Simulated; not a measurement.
Reactions of CH7FSi3, SMILES `F[SiH2]C1[SiH2][SiH2]1`.

Calculated with an electronic-structure code (gas phase, PBE0-D4/def2-TZVP geometries, no zero-point term in ΔE). CCSD(T)/CBS adds triple-zeta CCSD(T) − MP2 to the extrapolated MP2 energy (def2 sets, frozen cores). This one scheme is used for every species. One conformer a species, not always the lowest. Close contacts that the SMILES don't draw, and that count in the energies: H···Si 1.63 Å in `F[SiH2]C1[SiH2][SiH2]1`; H···Si 1.62 Å in `[SiH3]C1[SiH2][SiH2]1`.

| reaction | CCSD/CBS(def2) (kJ/mol) | CCSD(T)/CBS(def2) (kJ/mol) |
| --- | --- | --- |
| `F[SiH2]C1[SiH2][SiH2]1` + `BC(=C)S` → `BC(=C)S[SiH2]F` + `C1[SiH2][SiH2]1` | -65 | -64 |
| `F[SiH2]C1[SiH2][SiH2]1` + `[SiH3]OP` → `F[SiH2]OP` + `[SiH3]C1[SiH2][SiH2]1` | -19 | -20 |
| `F[SiH2]C1[SiH2][SiH2]1` + `N[SiH](O)O` → `O[SiH](O)N[SiH2]F` + `C1[SiH2][SiH2]1` | -87 | -83 |
| `F[SiH2]C1[SiH2][SiH2]1` → `C1[SiH2][SiH2]1` + `F[SiH]` | 195 | 201 |

Largest T1 diagnostic: 0.015, for `F[SiH]`.

Wall times of runs on species here: PBE0-D4/def2-TZVP vibrational analysis (8 runs), 3.7 s to 2.8 min each. They ran on 2 to 4 threads of various AMD EPYC and Arm Neoverse processors (where recorded). Some shared hosts; development build.
